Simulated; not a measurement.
C28H12N4Ni⁻, that is Ni tetraethynylporphyrin with one electron more. The state is a doublet with charge -1. Geometry PBE-D4/def2-SVP, that of the neutral singlet; atoms count from 1.

```xyz
45

C     1.814    5.705    1.176
C     1.448    4.558    0.941
C     1.024    3.224    0.666
C     1.805    2.421   -0.179
C     3.024    2.896   -0.780
C     3.513    1.862   -1.528
C     2.584    0.773   -1.372
N     1.530    1.114   -0.541
C     2.765   -0.464   -2.006
C     3.911   -0.657   -2.834
C     4.897   -0.822   -3.545
C     1.852   -1.518   -1.850
C     2.027   -2.791   -2.499
C     0.963   -3.563   -2.126
C     0.157   -2.749   -1.255
N     0.701   -1.488   -1.082
C    -1.028   -3.222   -0.672
C    -1.454   -4.555   -0.950
C    -1.819   -5.701   -1.188
C    -1.806   -2.421    0.178
C    -3.023   -2.898    0.783
C    -3.509   -1.865    1.535
C    -2.581   -0.776    1.377
N    -1.530   -1.115    0.542
C    -2.762    0.462    2.011
C    -3.906    0.654    2.842
C    -4.889    0.820    3.556
C    -1.852    1.517    1.850
C    -2.029    2.792    2.497
C    -0.968    3.566    2.119
C    -0.161    2.751    1.249
N    -0.702    1.488    1.081
H     2.136    6.715    1.384
H     3.433    3.901   -0.632
H     4.419    1.814   -2.141
H     5.765   -0.966   -4.172
H     2.869   -3.036   -3.154
H     0.723   -4.595   -2.401
H    -2.141   -6.711   -1.399
H    -3.432   -3.902    0.634
H    -4.412   -1.819    2.152
H    -5.756    0.966    4.185
H    -2.871    3.037    3.152
H    -0.729    4.599    2.391
Ni    0.000    0.000    0.000
```

Single mean-field runs in def2-SVP are fitted with def2-universal-jkfit. The charge -1 doublet is spin-contaminated (final ⟨S²⟩ up to 1.18, 0.75 for a pure state).

(1) Estimate the Mulliken populations of the heavy atoms from the PBE0/def2-SVP orbitals of the program.

(2) Where does the spin sit?

(3) And the Mayer bond orders between heavy atoms (over 0.3)?

Answers

(1) 
| atom | charge (e) | spin (α − β) | d electrons |
| --- | --- | --- | --- |
| C1 | -0.53 | 0.15 | – |
| C2 | 0.34 | -0.09 | – |
| C3 | -0.07 | 0.27 | – |
| C4 | 0.13 | -0.07 | – |
| C5 | -0.04 | 0.12 | – |
| C6 | -0.03 | -0.05 | – |
| C7 | 0.11 | 0.12 | – |
| N8 | -0.39 | 0.03 | – |
| C9 | -0.03 | -0.09 | – |
| C10 | 0.34 | 0.03 | – |
| C11 | -0.50 | -0.04 | – |
| C12 | 0.11 | 0.12 | – |
| C13 | -0.03 | -0.05 | – |
| C14 | -0.04 | 0.12 | – |
| C15 | 0.13 | -0.06 | – |
| N16 | -0.39 | 0.02 | – |
| C17 | -0.07 | 0.27 | – |
| C18 | 0.34 | -0.09 | – |
| C19 | -0.53 | 0.15 | – |
| C20 | 0.13 | -0.07 | – |
| C21 | -0.04 | 0.12 | – |
| C22 | -0.03 | -0.05 | – |
| C23 | 0.11 | 0.12 | – |
| N24 | -0.39 | 0.03 | – |
| C25 | -0.03 | -0.09 | – |
| C26 | 0.34 | 0.03 | – |
| C27 | -0.50 | -0.04 | – |
| C28 | 0.11 | 0.12 | – |
| C29 | -0.03 | -0.05 | – |
| C30 | -0.04 | 0.12 | – |
| C31 | 0.13 | -0.06 | – |
| N32 | -0.39 | 0.02 | – |
| Ni45 | 0.68 | 0.00 | 8.35 |
Mulliken values depend strongly on the basis.

(2) Summed by element: C 0.93, N 0.10, H -0.03, Ni 0.00, of 1 unpaired in all. Largest on single atoms: C17 0.27, C3 0.27, C19 0.15.

(3) N8–Ni45 0.57 (1.97 Å); N16–Ni45 0.57 (1.97 Å); N24–Ni45 0.57 (1.97 Å); N32–Ni45 0.57 (1.97 Å); C1–C2 2.38 (1.23 Å); C2–C3 1.04 (1.43 Å); C3–C4 1.24 (1.40 Å); C3–C31 1.24 (1.40 Å); C4–C5 1.21 (1.44 Å); C4–N8 1.28 (1.38 Å); C5–C6 1.47 (1.37 Å); C6–C7 1.21 (1.44 Å); C7–N8 1.21 (1.38 Å); C7–C9 1.28 (1.40 Å); C9–C10 1.01 (1.43 Å); C9–C12 1.28 (1.40 Å); C10–C11 2.42 (1.23 Å); C12–C13 1.21 (1.44 Å); C12–N16 1.21 (1.38 Å); C13–C14 1.47 (1.37 Å); C14–C15 1.21 (1.44 Å); C15–N16 1.28 (1.38 Å); C15–C17 1.24 (1.40 Å); C17–C18 1.04 (1.43 Å); C17–C20 1.24 (1.40 Å); C18–C19 2.38 (1.23 Å); C20–C21 1.21 (1.44 Å); C20–N24 1.28 (1.38 Å); C21–C22 1.47 (1.37 Å); C22–C23 1.21 (1.44 Å); C23–N24 1.21 (1.38 Å); C23–C25 1.28 (1.40 Å); C25–C26 1.01 (1.43 Å); C25–C28 1.28 (1.40 Å); C26–C27 2.42 (1.23 Å); C28–C29 1.21 (1.44 Å); C28–N32 1.21 (1.38 Å); C29–C30 1.47 (1.37 Å); C30–C31 1.21 (1.44 Å); C31–N32 1.28 (1.38 Å).
